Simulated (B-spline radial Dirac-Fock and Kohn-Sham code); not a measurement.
# Hs⁹⁹⁺: eigenvalues, ΔSCF and the reference

System: Hs⁹⁹⁺, configuration [He] 2s2 2p5 (predicted ground configuration).

The density-functional columns are spherical, spin-unpolarised Dirac-Kohn-Sham results without Breit or QED terms: −ε is minus the orbital energy of the initial state and ΔSCF the difference of two total energies. The reference in the last column comes from Dirac-Fock ΔSCF + Breit + QED. All numbers are from a radial B-spline solver, in eV; a selection of levels is shown. For the 1s level of heavy atoms much of the gap between ΔSCF and the reference is the Breit and QED part, -1248.0 eV here; for other levels the error of the functional can be larger.

| level | LDA −ε | LDA ΔSCF | Dirac-Fock |
| --- | --- | --- | --- |
| K (1s) | 185896.1 | 187017.8 | 185720.5 |
| L1 (2s) | 46162.3 | 46440.0 | 46325.0 |
| L2,3 (2p) | 39369.7 | 39656.2 | 39509.7 |

Values without a named source are computed, but for edge energies of neutral atoms, which are taken from tables.
